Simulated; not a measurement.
Reaction (substitution at a C–Si bond): `O=C[SiH](O)S` + `BS` → `BSC=O` + `O[SiH2]S`

Gas-phase electronic energies from the program, PBE0-D4/def2-TZVP geometries. CCSD(T)/CBS is the MP2 limit (def2-TZVPP, def2-QZVPP) plus CCSD(T) − MP2 in def2-TZVPP, frozen cores. This one scheme is used for every species. DFT in def2-TZVPP. B3LYP here is the variant with VWN-RPA as its local correlation; programs differ in this. Each species was taken in one conformer, which may not be the lowest.

```
             level  ΔE (kJ/mol)  difference from CCSD(T)/CBS
         r2SCAN-D4        -17.5                         -9.1
           PBE0-D4        -13.7                         -5.3
          B3LYP-D4        -11.8                         -3.4
           ωB97X-V         -8.6                         -0.2
           ωB97M-V         -7.2                          1.2
            B2PLYP        -13.6                         -5.2
            r2SCAN        -18.1                         -9.7
             B3LYP        -14.3                         -5.9
SCS-MP2/def2-TZVPP        -11.1                         -2.7
   CCSD/def2-TZVPP         -5.2                          3.2
CCSD(T)/def2-TZVPP         -8.0                          0.4
     HF/def2-QZVPP         -7.0                          1.4
    MP2/def2-QZVPP        -13.8                         -5.4
SCS-MP2/def2-QZVPP        -11.4                         -3.0
     MP2/CBS(def2)        -13.9                         -5.5
    CCSD/CBS(def2)         -5.7                          2.7
       CCSD(T)/CBS         -8.4                            0
```

Largest T1 diagnostic among the species: 0.018.

From PBE to PBE0 (25 % exact exchange), in def2-TZVPP and without D4, ΔE moves by +3.8 kJ/mol.

CCSD(T)/CBS has its own doubt, a few kJ/mol and more with outer-core shells, so smaller differences from it don't rank the levels.

Wall-clock times of runs on species here (5 to 9 atoms): PBE0-D4/def2-TZVPP single point (4 runs), 0.55 to 4.7 s each on 2 to 4 threads; wB97X-V/def2-TZVPP single point (4 runs), 1.6 to 13 s each on 2 to 4 threads; MP2/def2-QZVPP single point (3 runs), 14 to 23 s each on 2 to 4 threads; PBE0-D4/def2-TZVP vibrational analysis (3 runs), 8 s to 1.9 min each on 2 threads. They ran on various AMD EPYC, Arm Neoverse and Intel Xeon processors. The hosts were shared, so the times are rough. The program was a development build.
